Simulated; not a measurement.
Isomers of C$_{3}$H$_{7}$BO, relaxed with PBE0-D4/def2-TZVP; electronic energies, one conformer each and not always the lowest. Functionals use def2-TZVPP; CBS adds triple-zeta CCSD(T) − MP2 to the MP2 limit of def2-TZVPP and def2-QZVPP.

Order them by energy at frozen-core CCSD(T)/CBS, lowest first. (Best estimate.)
A. `CB1OC1C`
B. `B/C=C(\C)O`
C. `CC1CB1O`
D. `CB(C)C=O`
E. `CBC(C)=O`
F. `B/C(O)=C/C`
G. `BCC1CO1`
H. `BC1(O)CC1`

A (0.0 kcal/mol), C (2.5 kcal/mol), D (15.1 kcal/mol), E (19.0 kcal/mol), B (24.2 kcal/mol), F (29.4 kcal/mol), H (43.2 kcal/mol), G (52.5 kcal/mol).

How do PBE0-D4, MP2/CBS(def2), B3LYP, r2SCAN-D4 place them (kcal/mol, against `CB1OC1C`)? (Best estimate.)

Computed: 
```csv
isomer,PBE0-D4,MP2/CBS(def2),B3LYP,r2SCAN-D4
`CBC(C)=O`,19.8,21.3,16.6,18.6
`CB(C)C=O`,16.4,17.3,13.3,15.9
`B/C=C(\C)O`,24.7,25.5,22.7,24.2
`B/C(O)=C/C`,30.9,31.4,28.2,30.8
`CC1CB1O`,1.8,1.6,3.6,3.4
`BCC1CO1`,52.5,53.5,53.5,54.0
`BC1(O)CC1`,41.7,42.0,46.7,43.3
```

B3LYP here is the variant with VWN-RPA as its local correlation; programs differ in this.

Wall-clock times of runs on species here (12 atoms): PBE0-D4/def2-TZVPP single point (8 runs), 0.85 to 8 s each; CCSD(T)/def2-TZVPP single point (8 runs), 35 s to 3.8 min each. They ran on 4 threads of various AMD EPYC, Arm Neoverse and Intel Xeon processors (where recorded). Some hosts were shared with other jobs. The program was a development build.
